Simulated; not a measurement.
Reactions of `OCBBr`.

Gas-phase electronic energies from the program, PBE0-D4/def2-TZVP geometries. CBS: MP2 limit from def2 TZ/QZ plus the TZ coupled-cluster correction, frozen cores. This one scheme is used for every species. For Br, Ga outer-core shells are correlated without core-valence functions, which leaves a few kJ/mol of doubt a bond. Scalar relativity is left out up to krypton. Each species was taken in one conformer, which may not be the lowest. Close contacts that the SMILES don't draw, and that count in the energies: O···Ga 2.46 Å in `[CH3][GaH][BH]CO`.

Q: Order these by ΔE at CCSD(T)/CBS, lowest first. (Best estimate.)
A. `OCBBr` + `BrB1C=C1` → `BrBBr` + `OCB1C=C1`
B. `OCBBr` + `[CH3][GaH][SiH3]` → `[CH3][GaH][BH]CO` + `[SiH3]Br`
C. `OCBBr` + H₂ → `BBr` + CH₃OH
D. `OCBBr` + CH₃NH₂ → `CNBBr` + CH₃OH
E. `OCBBr` + H–F → `OCBF` + HBr
F. `OCBBr` + `[NH2][AlH2]` → `OC[NH][AlH2]` + `BBr`

A: D (-33.7 kcal/mol), E (-10.9 kcal/mol), C (-2.0 kcal/mol), A (+0.3 kcal/mol), B (+4.5 kcal/mol), F (+12.7 kcal/mol).

Largest T1 diagnostic: 0.012, for `[CH3][GaH][BH]CO`.

Wall times of runs on species here: PBE0-D4/def2-TZVP vibrational analysis (15 runs), 0.15 s to 6.6 min each. They ran on 2 to 4 threads of various AMD EPYC, Arm Neoverse and Intel Xeon processors (where recorded). Some shared hosts; development build.
